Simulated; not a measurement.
Reactions of CH$_{10}$AlNSi$_{2}$, SMILES `C[SiH]([SiH3])[NH][AlH2]`.

Computed with an electronic-structure code on PBE0-D4/def2-TZVP structures; ΔE is electronic, products minus reactants. CCSD(T)/CBS adds triple-zeta CCSD(T) − MP2 to the extrapolated MP2 energy (def2 sets, frozen cores). This one scheme is used for every species. DFT in def2-TZVPP. Each species was taken in one conformer, which may not be the lowest.

```tsv
reaction	PBE-D4 (kcal/mol)	B2PLYP (kcal/mol)
`C[SiH]([SiH3])[NH][AlH2]` + `C=C([SiH3])BN` → `C[SiH]([SiH3])BN` + `C=C([SiH3])[NH][AlH2]`	25.5	31.6
`C[SiH]([SiH3])[NH][AlH2]` + `BOCO` → `BOCO[SiH3]` + `C[SiH2][NH][AlH2]`	-14.2	-21.8
`C[SiH]([SiH3])[NH][AlH2]` + ethanol → `C[SiH](O)[SiH3]` + `CC[NH][AlH2]`	-9.3	-10.5
`C[SiH]([SiH3])[NH][AlH2]` + H₂ → `[AlH2][NH][SiH2][SiH3]` + CH₄	-4.7	-7.2
```

Q: Give the CCSD(T)/CBS values in the same order. (Best estimate.)

A: the program gave: 32.3, -20.6, -10.0, -5.3 kcal/mol.

Largest T1 diagnostic: 0.013, for `BOCO[SiH3]`.

Wall-clock times of runs on species here: PBE0-D4/def2-TZVP vibrational analysis (8 runs), 0.15 s to 3.7 min each. They ran on 2 to 4 threads of Arm Neoverse V1 or Intel Xeon Platinum 8375C (where recorded). Some shared hosts; development build.
